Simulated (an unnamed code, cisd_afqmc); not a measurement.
Species: AlH3, charge 0, singlet. AlH3 (SMILES [AlH3]).
B3LYP-D3(BJ)/def2-TZVP minimum from the unnamed code:
```
Al
H 1 1.5801
H 1 1.5801 2 120.00
H 1 1.5801 2 120.00 3 -180.00
```

Atomisation energy term by term, kcal/mol (programs: unnamed code, cisd_afqmc). UHF or UKS for unpaired electrons; spin-orbit terms are left out. Cores are frozen in correlated methods. Rows without X2C or -DK are non-relativistic. AFQMC/CISD: phaseless, guided by CISD from CCSD amplitudes; bars are statistical, one sigma. Outlying blocks are dropped, and bars are widened where a walk drifts. Over all cases where full CI ran beside it in this data, AFQMC minus full CI had a median of +0.1 mEh and passed +0.4 mEh in a tenth of the cases. CBS(X,Y): correlation extrapolated as X^-3, Hartree-Fock from the larger set (Q,5: extrapolated as (X+1)exp(-9√X)). A bracket is a step between two methods taken in the basis named. 'core' is core correlation in cc-pwCVTZ (1s frozen past Ne), 'X2C' scalar relativity in cc-pVTZ-DK, both at CCSD(T). Full CI freezes restricted core orbitals, also for open shells; the composite that ends in it estimates full CI at the basis-set limit. For partners of very few electrons the exact lower level stands in for a higher one.

```csv
term,basis,kcal/mol
Hartree-Fock,"CBS(cc-pV(Q+d)Z,cc-pV(5+d)Z)",168.72
CCSD correlation,"CBS(cc-pV(Q+d)Z,cc-pV(5+d)Z)",44.75
(T),"CBS(cc-pV(Q+d)Z,cc-pV(5+d)Z)",0.31
CCSDT(Q) - CCSD(T),cc-pV(5+d)Z,0.00
FCI - CCSDT(Q),cc-pV(D+d)Z,0.01
core correlation,cc-pwCVTZ,-0.95
scalar relativity,"X2C, cc-pVTZ-DK",-0.41
minus zero-point energy,"B3LYP-D3(BJ)/def2-TZVP, harmonic",-11.62
sum: D0,,200.8
```

The step beyond CCSD(T) by other levels: FCI in cc-pV(D+d)Z 0.02; CCSDTQ in cc-pV(D+d)Z 0.02; AFQMC/CISD in cc-pV(D+d)Z 0.13 ± 0.06; CCSDT(Q) in cc-pV(D+d)Z 0.01; CCSDT(Q) in cc-pV(T+d)Z -0.02; CCSDT(Q) in cc-pV(Q+d)Z -0.00 kcal/mol.
